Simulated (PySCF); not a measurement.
The multiplicity is imposed and other spin states were not computed.

# [Zn(NH3)6]2+ (charge 2, multiplicity 1)

The numbers are results of TPSSh-D3(BJ)/def2-TZVP // TPSS-D3(BJ)/def2-SVP run with PySCF, not measurements.

```yaml
HOMO: -14.91 eV
HOMO–LUMO gap: 7.02 eV
LUMO: -7.89 eV
charge on the central atom (Mulliken): 0.68 e
charge on the central atom (meta-Löwdin): 1.26 e
total_energy: -2118.5165 Ha
cost: about 40 core-minutes (a rough figure)
```

```xyz
25

Zn     0.0003     0.0029    -0.0057
N      1.0886    -1.2038    -1.5444
H      1.8189    -1.8117    -1.1450
H      1.5856    -0.6528    -2.2597
H      0.4955    -1.8469    -2.0894
N     -1.9466    -0.4571    -1.0111
H     -1.9042    -0.3917    -2.0388
H     -2.7245     0.1679    -0.7533
H     -2.3147    -1.4033    -0.8336
N      1.9901     0.5064     0.8910
H      2.7086     0.7415     0.1904
H      2.4217    -0.2453     1.4486
H      1.9824     1.3177     1.5265
N     -1.0089     1.1486     1.6306
H     -0.6433     0.9283     2.5688
H     -2.0235     0.9880     1.7136
H     -0.9212     2.1731     1.5599
N      0.1022     1.8599    -1.2521
H      0.2802     1.6991    -2.2544
H      0.8319     2.5314    -0.9715
H     -0.7677     2.4125    -1.2387
N     -0.2242    -1.8356     1.2533
H     -0.1106    -2.7233     0.7421
H     -1.1502    -1.9177     1.6986
H      0.4381    -1.9120     2.0392
```
Charge +2, spin multiplicity 1.
